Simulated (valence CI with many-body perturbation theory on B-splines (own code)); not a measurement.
# The 104-electron sequence from Db+ to Og14+

Calculated by configuration interaction combined with many-body perturbation theory (CI+MBPT): four valence electrons over a frozen Dirac-Fock core [Rn] 5f14, a basis of 9 s, 9 p, 10 d, 8 f, 5 g, 3 h, 1 i functions for each j, with the one-electron correlation potential Σ1, the two-electron term Σ2, the three-electron term Σ3, Breit, model QED; selected CI, second order for the rest, scaled by the run's own slope (own B-spline code, finite nucleus). Basis and details of the method differ along the sequence, and some ions are missing.

Excitation energies in eV above the lowest level of each ion. Labels name the leading LS component, so a column can jump where levels mix; a blank means that no level of the computed list carries the label, and where several do, the lowest of them is shown. The ionisation energies from NIST are mostly theoretical or semi-empirical. By estimate, terms of the open shell hold to 2 to 4 % up to charges of about 25 and to about 1 % beyond; near the neutral end and where shells cross, configurations can be misplaced by 0.1 to 0.6 eV.

| Ion | Lowest level | IE (eV) | IE, NIST (eV) | 6d4 3P_0 | 6d4 5D_1 | 6d4 5D_2 | 6d4 3F_4 | 6d4 3P_1 | 6d4 3F_3 | 6d4 3G_4 |
| --- | --- | --- | --- | --- | --- | --- | --- | --- | --- | --- |
| Db+ | 6d2 7s2 3F_2 | 15.746 | 14 ± 1.6 |  |  |  |  |  |  |  |
| Bh3+ | 6d4 3P_0 | 37.555 | 37.3 ± 0.5 | 0 | 1.325 | 2.017 | 2.366 |  | 4.251 |  |
| Mt5+ | 6d4 3P_0 | 67.135 |  | 0 | 2.008 | 3.064 | 3.352 | 5.510 | 6.608 | 6.680 |
| Rg7+ | 6d4 3P_0 | 101.55 |  | 0 | 2.976 | 4.317 | 4.498 | 8.186 | 8.958 | 9.043 |
| Fl10+ | 6d4 3P_0 | 161.13 |  | 0 | 4.745 | 6.459 | 6.489 | 12.24 | 6.993 | 13.07 |
| Lv12+ | 6d4 3P_0 | 205.79 |  | 0 | 6.130 | 8.063 | 8.006 | 15.27 | 8.606 | 16.12 |
| Og14+ | 6d4 3P_0 | 254.24 |  | 0 | 7.686 | 9.816 | 9.684 | 18.62 | 10.37 | 19.50 |

(1) Does the computed ground configuration or its J change in this range?

Shares of the ionisation energy in eV, for some of the ions:

```tsv
Ion	Σ1	Σ2	Σ3	Breit	QED
Db+	0.949	-0.00310	-0.0172	-0.00454	-0.000934
Mt5+	1.62	0.810	-0.0193	-0.0266	0.0164
Fl10+	2.01	1.07	-0.0184	-0.0900	0.0313
Og14+	2.23	1.19	-0.0223	-0.161	0.0412
```

Answers

(1) Yes, from 6d2 7s2 3F_2 in Db+ to 6d4 3P_0 in Bh3+.

Cost: 7 timed runs behind this needed 4.3 to 9.7 min of wall time each (median 5.8 min), on one thread of Arm Neoverse V2 or Intel Xeon at 2.3 GHz. The hosts were shared, so the times are rough.
